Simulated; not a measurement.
Born–Oppenheimer molecular dynamics of CH10FNSi (14 atoms, charge 0, multiplicity 1). It starts from a rough guess of a transition structure, not a stationary point.

Level of theory: UKS PBE/6-31G.

| Quantity | Value |
| --- | --- |
| ensemble | NVE (velocity Verlet) |
| time step | 0.5 fs |
| steps asked | 150 |
| starting velocities drawn for | 600 K |
| seed | 705367 |

Frames 0.5 fs apart, positions in Å.

Velocities at 20.0 fs (Å/ps):

```
Si -1.20 -4.60 12.77
C -21.07 0.20 3.11
H -4.70 -27.10 -6.51
H -27.98 -16.32 -5.35
H -9.59 13.31 -14.71
H 2.02 0.61 4.13
F 6.95 7.64 -8.79
H -36.76 -76.19 33.02
N 17.57 4.61 -11.25
H -16.51 -23.38 -12.58
H -16.23 4.83 -33.43
H 31.69 18.18 3.65
H -2.56 18.39 -18.72
H -10.19 5.26 -20.48
```

```xyz
14
Properties=species:S:1:pos:R:3 time_fs=20.0 energy_less_start_eV=-0.949 T=1212
Si -1.566 -0.192 0.012
C -0.177 -0.039 1.404
H -1.535 -1.091 -1.194
H -2.396 -1.114 0.846
H -2.567 0.922 -0.345
H 0.662 0.958 -1.296
F -0.279 1.242 -1.493
H 1.147 -0.613 -0.253
N 1.657 0.018 -1.069
H 0.624 0.601 1.130
H 0.119 -1.066 1.594
H -0.580 0.265 2.340
H 1.851 -0.487 -1.891
H 2.509 0.361 -0.759
14
Properties=species:S:1:pos:R:3 time_fs=20.5 energy_less_start_eV=-0.740 T=1080
Si -1.566 -0.195 0.019
C -0.188 -0.039 1.405
H -1.536 -1.105 -1.198
H -2.411 -1.123 0.844
H -2.571 0.928 -0.352
H 0.665 0.957 -1.294
F -0.276 1.246 -1.498
H 1.131 -0.649 -0.240
N 1.666 0.020 -1.074
H 0.617 0.591 1.123
H 0.112 -1.064 1.577
H -0.565 0.275 2.343
H 1.850 -0.480 -1.902
H 2.507 0.365 -0.768
14
Properties=species:S:1:pos:R:3 time_fs=21.0 energy_less_start_eV=-0.609 T=996
Si -1.567 -0.197 0.025
C -0.198 -0.039 1.406
H -1.536 -1.119 -1.201
H -2.427 -1.132 0.843
H -2.574 0.934 -0.358
H 0.670 0.955 -1.292
F -0.272 1.250 -1.502
H 1.120 -0.680 -0.234
N 1.674 0.022 -1.079
H 0.613 0.582 1.117
H 0.106 -1.065 1.561
H -0.552 0.286 2.349
H 1.848 -0.475 -1.917
H 2.512 0.371 -0.772
14
Properties=species:S:1:pos:R:3 time_fs=21.5 energy_less_start_eV=-0.571 T=971
Si -1.568 -0.199 0.032
C -0.209 -0.039 1.407
H -1.534 -1.131 -1.204
H -2.444 -1.142 0.843
H -2.575 0.939 -0.363
H 0.678 0.951 -1.290
F -0.270 1.254 -1.507
H 1.115 -0.705 -0.236
N 1.681 0.023 -1.083
H 0.611 0.576 1.110
H 0.101 -1.067 1.545
H -0.543 0.300 2.357
H 1.846 -0.473 -1.936
H 2.524 0.381 -0.772
14
Properties=species:S:1:pos:R:3 time_fs=22.0 energy_less_start_eV=-0.604 T=990
Si -1.569 -0.201 0.038
C -0.220 -0.040 1.407
H -1.530 -1.144 -1.207
H -2.463 -1.153 0.843
H -2.574 0.943 -0.368
H 0.688 0.946 -1.289
F -0.267 1.258 -1.511
H 1.116 -0.724 -0.246
N 1.688 0.023 -1.087
H 0.612 0.571 1.103
H 0.098 -1.071 1.530
H -0.535 0.314 2.368
H 1.843 -0.474 -1.957
H 2.543 0.393 -0.769
14
Properties=species:S:1:pos:R:3 time_fs=22.5 energy_less_start_eV=-0.671 T=1032
Si -1.570 -0.203 0.044
C -0.231 -0.040 1.408
H -1.524 -1.155 -1.208
H -2.482 -1.163 0.844
H -2.572 0.945 -0.370
H 0.699 0.939 -1.287
F -0.264 1.263 -1.516
H 1.123 -0.736 -0.265
N 1.694 0.024 -1.090
H 0.615 0.567 1.095
H 0.096 -1.076 1.515
H -0.529 0.329 2.381
H 1.840 -0.475 -1.979
H 2.566 0.406 -0.763
14
Properties=species:S:1:pos:R:3 time_fs=23.0 energy_less_start_eV=-0.748 T=1082
Si -1.572 -0.206 0.051
C -0.241 -0.040 1.408
H -1.517 -1.165 -1.208
H -2.501 -1.173 0.845
H -2.567 0.947 -0.372
H 0.711 0.932 -1.286
F -0.262 1.267 -1.520
H 1.137 -0.741 -0.290
N 1.700 0.023 -1.093
H 0.618 0.565 1.087
H 0.094 -1.083 1.502
H -0.526 0.345 2.394
H 1.836 -0.477 -2.001
H 2.590 0.418 -0.756
14
Properties=species:S:1:pos:R:3 time_fs=23.5 energy_less_start_eV=-0.828 T=1134
Si -1.574 -0.208 0.057
C -0.252 -0.041 1.407
H -1.507 -1.174 -1.207
H -2.520 -1.183 0.847
H -2.561 0.947 -0.373
H 0.724 0.923 -1.286
F -0.260 1.272 -1.525
H 1.157 -0.740 -0.323
N 1.705 0.022 -1.096
H 0.622 0.563 1.080
H 0.093 -1.091 1.490
H -0.523 0.360 2.408
H 1.833 -0.478 -2.021
H 2.615 0.430 -0.747
14
Properties=species:S:1:pos:R:3 time_fs=24.0 energy_less_start_eV=-0.913 T=1189
Si -1.576 -0.210 0.063
C -0.262 -0.041 1.407
H -1.496 -1.181 -1.204
H -2.539 -1.192 0.848
H -2.552 0.945 -0.372
H 0.736 0.915 -1.286
F -0.258 1.276 -1.529
H 1.183 -0.733 -0.363
N 1.710 0.021 -1.099
H 0.625 0.561 1.073
H 0.093 -1.098 1.480
H -0.522 0.374 2.420
H 1.829 -0.477 -2.038
H 2.637 0.439 -0.739
14
Properties=species:S:1:pos:R:3 time_fs=24.5 energy_less_start_eV=-1.000 T=1243
Si -1.578 -0.212 0.069
C -0.272 -0.041 1.407
H -1.483 -1.186 -1.198
H -2.558 -1.199 0.849
H -2.542 0.942 -0.371
H 0.747 0.906 -1.286
F -0.255 1.281 -1.534
H 1.214 -0.719 -0.408
N 1.716 0.019 -1.101
H 0.627 0.559 1.067
H 0.092 -1.105 1.471
H -0.522 0.387 2.430
H 1.825 -0.476 -2.052
H 2.655 0.446 -0.732
14
Properties=species:S:1:pos:R:3 time_fs=25.0 energy_less_start_eV=-1.067 T=1284
Si -1.581 -0.214 0.075
C -0.281 -0.041 1.407
H -1.469 -1.190 -1.191
H -2.576 -1.206 0.849
H -2.531 0.938 -0.368
H 0.758 0.897 -1.288
F -0.253 1.286 -1.538
H 1.250 -0.701 -0.457
N 1.722 0.017 -1.103
H 0.627 0.557 1.061
H 0.091 -1.110 1.463
H -0.522 0.398 2.438
H 1.821 -0.471 -2.062
H 2.669 0.449 -0.727
14
Properties=species:S:1:pos:R:3 time_fs=25.5 energy_less_start_eV=-1.069 T=1283
Si -1.584 -0.217 0.081
C -0.290 -0.041 1.407
H -1.453 -1.192 -1.182
H -2.592 -1.211 0.849
H -2.518 0.932 -0.365
H 0.766 0.889 -1.291
F -0.251 1.291 -1.542
H 1.289 -0.679 -0.508
N 1.728 0.014 -1.105
H 0.625 0.553 1.056
H 0.090 -1.114 1.458
H -0.523 0.408 2.442
H 1.819 -0.465 -2.068
H 2.677 0.448 -0.723
```

Of the whole run (75 fs, mean temperature of the second half 1247 K): The conserved energy stayed within 1.3 meV per atom of its start (net change 0.1 meV per atom), so the integration is sound. The system heated up, since it started high on the potential surface and ran downhill. A run of 0.075 ps of so small a system gives no equilibrium averages. The orbitals stay closed-shell, which can raise the energy where a bond breaks towards radicals; this wasn't checked here. Limits of this set-up: no polarisation functions.

The run took 11 min on 1 thread of Intel(R) Xeon(R) Platinum 8375C CPU @ 2.90GHz (Ice Lake) (shared host), peak memory 0.15 GiB.
